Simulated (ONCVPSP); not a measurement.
## Cutoff test, aluminium (Al), ONCV

```
Element                 : Al (Z = 13)
Generator               : ONCVPSP 4.0.1
Type                    : optimised norm-conserving Vanderbilt (ONCV)
Functional              : LDA (Perdew-Wang 92)
Relativity              : non-relativistic
Frozen core             : [Ne]
Valence charge          : 3
Reference configuration : 3s2 3p1
Partial waves           : 3s: rc 2.05 bohr, ncon 4, nbas 8, qcut 3.8 1/bohr, 2 projectors, debl 0.9 Ha; 3p: rc 2.25 bohr, ncon 3, nbas 7, qcut 3.4 1/bohr, 1 projector; d scattering state at 0.13 Ha: rc 1.90 bohr, ncon 3, nbas 6, qcut 5.9 1/bohr, 1 projector
Local potential         : polynomial inside 1.80 bohr (lpopt 2, dvloc0 -1 Ha)
Core correction         : Teter function, fcfact 4.75, rcfact 1.2
```

Question: For each optimised wave give the share of its norm inside rc, the residual kinetic energy above qcut (Ha) and the cutoffs (Ha) for errors of 10, 1, 0.1 and 0.01 mHa per electron.

Answer:

```
         wave  norm inside rc  residual KE  10 mHa  1 mHa  0.1 mHa  0.01 mHa
           3s           0.353      1.3e-04     3.5    5.6      7.7      33.7
s projector 2           0.224      3.6e-04     4.5    6.4     12.1      47.7
           3p           0.223      2.2e-05     1.3    2.1      3.0      10.0
d projector 1           0.045      1.7e-06     3.0    7.6     11.8      15.1
```

The occupied waves need 5.6 Ha and 7.7 Ha for 1 and 0.1 mHa.

Cost: the ONCVPSP run behind this needed 2 s on one thread (processor not recorded).
